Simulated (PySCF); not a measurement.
A GIAO shielding run with PySCF 2.14.0 with density-fitted response routines (density fitting, non-relativistic, gas phase) on `s1c(C)c(N(C)C)pc1`, C6H10NPS:

```
{"job": {"kind": "nmr", "xc": "PBE0", "basis": "pcSseg-1"}, "charge": 0, "multiplicity": 1}
C      1.455939     1.605353     0.896061
C      1.401163     0.302843     0.170212
S      2.859226    -0.304815    -0.529528
C      2.168024    -1.763896    -1.100909
P      0.513646    -2.042797    -0.838933
C      0.291437    -0.480102     0.019003
N     -0.945081    -0.067809     0.544653
C     -1.857491    -1.155984     0.810130
C     -1.585107     1.004289    -0.193597
H      1.368359     2.446815     0.206742
H      0.639754     1.653993     1.613380
H      2.404027     1.702513     1.421154
H      2.828132    -2.439571    -1.614748
H     -2.221010    -1.634190    -0.112323
H     -2.712587    -0.770014     1.364899
H     -1.352342    -1.906878     1.416871
H     -2.394136     1.414521     0.411034
H     -0.868023     1.793284    -0.402523
H     -2.003733     0.651695    -1.147697
```

Hardware: 1 thread of an x86-64 server CPU, shared host. The job also computes population analyses, field gradients, ring-centre shieldings.

Question: How large is the calculation?

Answer: 84 electrons, 217 basis functions and 1164 auxiliary functions.

Question: How long does it take?

Answer: 34 s of wall time, with 14 SCF cycles and 5 response iterations. Times on a shared host scatter by some tens of per cent.
